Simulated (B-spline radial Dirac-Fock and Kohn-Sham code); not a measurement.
## Elastic scattering of 43.2 keV electrons by atomic neptunium

Model: relativistic (Dirac) partial waves in the static field of the Dirac-Fock atom with Furness-McCarthy exchange, without polarisation or absorption potentials. Program: a radial B-spline solver.

Input of the calculation (task.json; shells as n, l, electrons):

```json
{"items": [{
  "Z": 93,
  "q": 0,
  "cfg": [[1, 0, 2], [2, 0, 2], [2, 1, 6], [3, 0, 2], [3, 1, 6], [3, 2, 10], [4, 0, 2], [4, 1, 6], [4, 2, 10], [4, 3, 14], [5, 0, 2], [5, 1, 6], [5, 2, 10], [5, 3, 4], [6, 0, 2], [6, 1, 6], [6, 2, 1], [7, 0, 2]],
  "A": 237,
  "rrms": 5.7436,
  "do": "elastic",
  "energies": [[43200.0, 0]],
  "theta": [0, 10, 20, 30, 40, 50, 60, 70, 80, 90, 100, 110, 120, 130, 140, 150, 160, 170, 180]
}]}
```

Command: `python xray2_run.py task.json out`

```csv
θ (°),dσ/dΩ (a₀²/sr),Sherman function
0,1140,0.000
10,0.910,0.000
20,0.106,-0.005
30,0.0278,0.004
40,0.0105,0.048
50,0.00501,0.102
60,0.00287,0.117
70,0.00189,0.055
80,0.00139,-0.074
90,0.00112,-0.227
100,0.000976,-0.359
110,0.000896,-0.440
120,0.000855,-0.463
130,0.000838,-0.437
140,0.000834,-0.377
150,0.000837,-0.295
160,0.000841,-0.202
170,0.000844,-0.102
180,0.000846,0.000
```

The total elastic cross section is 1.87 a₀², the first transport cross section 0.0241 a₀² and the second, weighted with (3/2) sin²θ, 0.0463 a₀². The mean deflection is ⟨1 − cos θ⟩ = 0.0129, and 0.30 % of the collisions scatter beyond 90°.

On this grid of angles the cross section has a minimum near 140°.

Phase shifts modulo π (rad) for κ = −1 to −5: -0.508, 1.082, 0.221, -0.350, -0.760.
